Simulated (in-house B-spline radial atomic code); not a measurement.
Removing one electron from Hs106+

Closed shell 1s2. Computed with an all-electron radial atomic-structure program (B-spline basis): Koopmans values of Dirac-Hartree-Fock plus a diagonal self-energy, in second order or with its direct term screened (direct RPA, with the hole-particle interaction, or full time-dependent Hartree-Fock), linearised in energy; no-pair Dirac-Coulomb Hamiltonian, finite nucleus. Shifts add to the Koopmans value (the ΔSCF shift is orbital relaxation alone); the final value takes TDHF screening with Breit and QED.

Command:
```bash
python run_mb.py task.json out
```
Settings (nuclear radius in fm, box in bohr, cutoff in hartree):
```
basis_form          2
Z                   108
core_configuration  1s2
rms_radius          5.96664
mass_number         269
speed_of_light      137.036
box_radius          1.514
lmax                7
intervals           54
virtual_cutoff      46656.0
```

Run time, properties included: 0.5 s on 1 thread of Arm Neoverse V1 (shared host).

Energies in eV:

| subshell | Koopmans | ΔSCF shift | second order | direct RPA | hole-particle | TDHF | Breit + QED | final |
| --- | --- | --- | --- | --- | --- | --- | --- | --- |
| 1s1/2 | 192845.48 | -3.318 | ? | ? | ? | ? | ? | ? |

Problem. What does the self-energy do to 1s1/2?

Solution. It shifts the removal energy by -1.545 eV in second order, -1.491 with direct RPA, -1.546 with the hole-particle term and -1.558 with TDHF screening (quasi-particle weight 1.000); Breit and QED add -1054.907 eV. The final value is 191789.01 eV, against 191784 ± 12 eV (NIST, tabulated theory). Recoil and two-electron QED terms are left out.
